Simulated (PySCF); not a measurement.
Spin states and ions at one geometry of [Au(CN)2]−

PySCF 2.14.0, RKS B3LYP, Au def2-SVP with ECP60, C def2-SVP, N def2-SVP; non-relativistic Hamiltonian with scalar-relativistic core potentials where named; density fitting; no spin-orbit coupling; singlets restricted, open shells unrestricted. The geometry is relaxed for charge -1, singlet, vacuum:

```xyz
5

Au    0.0000    0.0000    0.0000
C     0.0000    0.0000    2.0197
N     0.0000    0.0000    3.1877
C     0.0000    0.0000   -2.0197
N     0.0000    0.0000   -3.1877
```

Energies count from the relaxed state; an electron taken off or put on is at rest in vacuum. Charges and spins are Mulliken's.

| state | energy (eV) | spin squared | charge on Au1 (e) | spin on Au1 (e) | dipole about the centre of mass (D) |
| --- | --- | --- | --- | --- | --- |
| charge -1, singlet, vacuum | 0.00 | 0.00 | -0.19 | 0.00 | 0.00 |
| charge 0, doublet, vacuum | 5.92 | 0.75 | 0.49 | 0.84 | 0.00 |

Problem. What does the state charge -1, triplet, vacuum give?

Solution. energy (eV) 5.60, spin squared 2.00, charge on Au1 (e) -0.25, spin on Au1 (e) 1.70, dipole about the centre of mass (D) 0.00.

With an electron taken off (doublet) the charges change, summed by element, by Au +0.68 e, C +0.03 e, N +0.29 e. The vertical ionisation energy is 5.92 eV, against −ε(HOMO) = 3.46 eV of the relaxed state. The level lies 2.5 eV too high, as is usual for semilocal functionals and global hybrids, which keep a self-interaction error.

Open shells may have lower solutions than those found.

Timing: 3 timed runs behind this (inputs of 5 atoms) took 3.6 to 12 s of wall time each, on 2 threads of Intel Xeon Platinum 8375C (Ice Lake). The hosts were shared, so the times are rough.
